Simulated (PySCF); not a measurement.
NICS in isomers of C7H13OPSi.

NICS is the negative of the GIAO shielding at a point without a nucleus: at the ring centre (0) and 1 Å above and below it (1); zz is the component along the ring normal. Level: GIAO PBE0/pcSseg-1 (PySCF, non-relativistic, gas phase) on the GFN2-xTB geometries, one conformer each. Atom numbers follow the mapped SMILES.

Task: Order these rings by mean NICS(1)zz, lowest (most negative) first (ppm).
A. ring C6–C7–C8–O9–C10 in `[CH3:1][CH2:2][P:3]([CH2:4][SiH3:5])[c:6]1[cH:7][cH:8][o:9][cH:10]1`
B. ring C6–C7–C8–C9–C10 in `[CH3:1][O:2]/[C:3]([SiH3:4])=[P:5]/[C:6]1=[CH:7][CH2:8][CH2:9][CH2:10]1`
C. ring C2–O3–C4–C9–P10 in `[CH3:1][c:2]1[o:3][c:4]([Si:5]([CH3:6])([CH3:7])[CH3:8])[cH:9][p:10]1`
D. ring P2–C6–C7–C8–C10 in `[O:1]=[P@:2]1([CH:3]2[CH2:4][CH2:5]2)[CH2:6][CH:7]=[C:8]([SiH3:9])[CH2:10]1`
E. ring C2–O3–C4–C5–P10 in `[CH3:1][c:2]1[o:3][cH:4][c:5]([Si:6]([CH3:7])([CH3:8])[CH3:9])[p:10]1`
F. ring C3–C4–C5–C7–P8 in `[CH3:1][CH2:2][C:3]1=[CH:4][C:5]([SiH3:6])=[CH:7][P@:8]1([CH3:9])=[O:10]`
G. ring C3–C4–C5–C6–P7 in `[CH3:1][O:2][c:3]1[cH:4][cH:5][cH:6][p:7]1[SiH:8]([CH3:9])[CH3:10]`

Result: A (-26.2), C (-25.1), E (-24.1), G (-14.6), B (-3.2), D (-1.8), F (2.7).

| SMILES | ring | NICS(0) | NICS(1) | NICS(1)zz | HOMA | rms pucker (Å) | ring atoms with four or more neighbours |
| --- | --- | --- | --- | --- | --- | --- | --- |
| CCP(C[SiH3])c1ccoc1 | 5-membered ring with O; formal bonds all aromatic | -11.3 | -10.3 | -26.2 | 0.47 | 0.00 | 0 |
| Cc1oc([Si](C)(C)C)cp1 | 5-membered ring with O and P; formal bonds all aromatic | -11.0 | -10.9 | -25.1 | 0.48 | 0.00 | 0 |
| Cc1occ([Si](C)(C)C)p1 | 5-membered ring with O and P; formal bonds all aromatic | -10.7 | -10.6 | -24.1 | 0.39 | 0.00 | 0 |
| COc1cccp1[SiH](C)C | 5-membered ring with P; bonds drawn aromatic by RDKit's count | -6.9 | -6.8 | -14.6 | 0.34 | 0.03 | 0 |
| CO/C([SiH3])=P/C1=CCCC1 | 5-membered carbocycle; formal bonds 1 double, 4 single | -2.0 | -2.9 | -3.2 | – | 0.09 | 3 |
| O=[P@]1(C2CC2)CC=C([SiH3])C1 | 5-membered ring with P; formal bonds 1 double, 4 single | -1.9 | -3.2 | -1.8 | – | 0.14 | 3 |
| CCC1=CC([SiH3])=C[P@]1(C)=O | 5-membered ring with P; formal bonds 2 double, 3 single | 1.7 | -1.9 | 2.7 | – | 0.00 | 1 |

NICS(0) gives the same order. The isotropic NICS(1) gives another order. Over the 4 rings with a HOMA value its correlation coefficient with NICS(1)zz is -0.90. HOMA uses Krygowski's 1993 parameters; it is left out where a ring has a four-coordinate atom, a triple bond, no multiple bond or a kind of bond without parameters. NICS(1) and NICS(1)zz are means over the two faces.

Cost: 7 timed runs behind this (PBE0/pcSseg-1 NMR shielding; inputs of 23 atoms) took 50 s to 3.1 min of wall time each (median 74 s), on one thread of various AMD EPYC, Arm Neoverse and Intel Xeon processors (where recorded). Some hosts were shared with other jobs.
